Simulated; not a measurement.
Reactions of C₂H₈AsN, SMILES `CC[AsH]N`.

Computed with an electronic-structure code on PBE0-D4/def2-TZVP structures; ΔE is electronic, products minus reactants. CBS: MP2 limit from def2 TZ/QZ plus the TZ coupled-cluster correction, frozen cores. This one scheme is used for every species, atoms too. DFT in def2-TZVPP. Open shells (•) are unrestricted, without spin–orbit coupling. Spin–orbit coupling would lower the free atoms: a little for C. def2 core potentials past Kr. For As, Te outer-core shells are correlated without core-valence functions, so the limit isn't a true one: a few kJ/mol of doubt a bond, and 10 to 20 or more in all where bonds break to atoms. Scalar relativity is left out up to krypton. Each species was taken in one conformer, which may not be the lowest.

```tsv
reaction	CCSD(T)/CBS(def2) (kJ/mol)
`CC[AsH]N` + CH₃NH₂ → `CN[AsH]N` + `CC`	-4
`CC[AsH]N` + H₂Te → `N[AsH][TeH]` + `CC`	-87
`CC[AsH]N` + SiH₄ → `N[AsH][SiH3]` + `CC`	-43
`CC[AsH]N` + SiH₄ → `CC[AsH][SiH3]` + NH₃	?
`CC[AsH]N` + CH₄ → `CC[AsH]C` + NH₃	1
`CC[AsH]N` + H₂O → `N[AsH]O` + `CC`	?
`CC[AsH]N` + H₂S → `N[AsH]S` + `CC`	?
`CC[AsH]N` → As• + 2 C• + 8 H• + N•	4134
`CC[AsH]N` + BH₃ → `B[AsH]N` + `CC`	-45
```

Question: Fill in the missing values. (Best estimate.)

Answer: The calculation gave: `CC[AsH]N` + SiH₄ → `CC[AsH][SiH3]` + NH₃: -60.6 kJ/mol; `CC[AsH]N` + H₂O → `N[AsH]O` + `CC`: -25.5 kJ/mol; `CC[AsH]N` + H₂S → `N[AsH]S` + `CC`: -50.6 kJ/mol.

Largest T1 diagnostic: 0.014, for `B[AsH]N`.

Wall-clock times of runs on species here (3 to 13 atoms): PBE0-D4/def2-TZVPP single point (18 runs), 0.2 to 4 s each; CCSD(T)/def2-TZVPP single point (18 runs), 0.3 s to 4.3 min each. They ran on 2 to 4 threads of various AMD EPYC, Arm Neoverse and Intel Xeon processors (where recorded). Some hosts were shared, so the times are rough. The program was a development build.
